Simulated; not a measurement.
Input:

```yaml
crystal:
  periodic: [false, false, false]
  atoms:
    - { symbol: B, position_ang: [0.0, 0.0, 0.0] }
    - { symbol: H, position_ang: [0.0, 0.0, 1.54] }
    - { symbol: C, position_ang: [1.3856, 0.0, -0.8] }
    - { symbol: H, position_ang: [1.7152, -1.0462, -0.9702] }
    - { symbol: H, position_ang: [1.2491, 0.508, -1.7774] }
    - { symbol: H, position_ang: [2.1552, 0.5381, -0.2082] }
    - { symbol: Cl, position_ang: [-1.6108, 0.0, -0.93] }
    - { symbol: O, position_ang: [-0.2139, 1.6086, 0.5392] }
    - { symbol: H, position_ang: [-1.1525, 1.9139, 0.3252] }
    - { symbol: H, position_ang: [-0.1135, 0.8538, 1.537] }
basis:
  gaussian: { orbitals: "6-31G*" }
hamiltonian:
  xc: b3lyp
relax:
  f_tol: 0.15
  max_steps: 25
  restrain:
    - { distance: [0, 7], at: 1.41, k: 30.0 }
    - { distance: [9, 1], at: 0.66, k: 30.0 }
    - { distance: [0, 1], at: 2.39, k: 30.0 }
    - { distance: [9, 7], at: 2.21, k: 30.0 }
output:
  orbitals: {}
```

Run as:

```bash
$ dft run input.yaml --threads 1 --pin off --max-ram 2048MiB --backend cpu --events-out ev --progress --plain --runs-dir out
```

Hardware: 1 thread of Intel(R) Xeon(R) Platinum 8259CL CPU @ 2.50GHz (Skylake/Cascade Lake), with other jobs on the host.

Q: Roughly how long does this run take, and how much memory?

A: 44 s, with a peak of 0.17 GiB, for 9 ionic steps.
